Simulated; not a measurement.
Results of a calculation; reference values are marked as such.
Species: the francium ion Fr60+. Configuration: [Ar] 3d9.

Code: a radial shooting solver on a logarithmic mesh with Libxc functionals. Model: Dirac Kohn-Sham, PBEsol, spin-unpolarised, spherical densities, finite nucleus; open shells fill j = l - 1/2 first; Fermi nuclear charge, rms radius 5.6951 fm.

Energy parts (eV):
total: -575509.13
kinetic: 697670.77
electron-nucleus: -1353359.48
Hartree: 87876.78
exchange-correlation: -7697.21

Orbitals (lengths in bohr, moments of r in powers of bohr; r(90%) holds 90 % of the orbital's charge):
orbital,occ.,eigenvalue (eV),r(90%),<1/r>
1s1/2,2,-104884.7,0.0273,111.2
2s1/2,2,-22195.68,0.0966,27.90
2p1/2,2,-21540.19,0.0840,27.86
2p3/2,4,-18612.65,0.0965,21.43
3s1/2,2,-8033.901,0.229,10.48
3p1/2,2,-7747.384,0.220,10.40
3p3/2,4,-7042.164,0.242,8.705
3d3/2,4,-6597.069,0.215,8.580
3d5/2,5,-6446.299,0.221,8.220

The highest occupied level is 3d5/2 at -6446.3 eV. The density falls to 0.001 e/bohr^3 at r = 0.54 bohr. The electron density at the nucleus is 4.047e+06 e/bohr^3. Summed over all electrons, <r^2> = 0.4722 bohr^2, which gives a Langevin (diamagnetic) susceptibility term of -0.374 x 10^-6 cm^3/mol. For comparison, the ionisation energy in NIST's Atomic Spectra Database is 6516 eV (theoretical). In exact Kohn-Sham theory the highest level is minus the ionisation energy, but local and semilocal functionals leave it too shallow, through self-interaction and a potential that decays too fast; potentials with the right tail come closer.

Beside tabulated values, note that spin-unpolarised runs miss the spin-polarisation part of the exchange energy of open shells.

Run time: the run behind this took 0.07 s of wall time on one thread (processor not recorded).
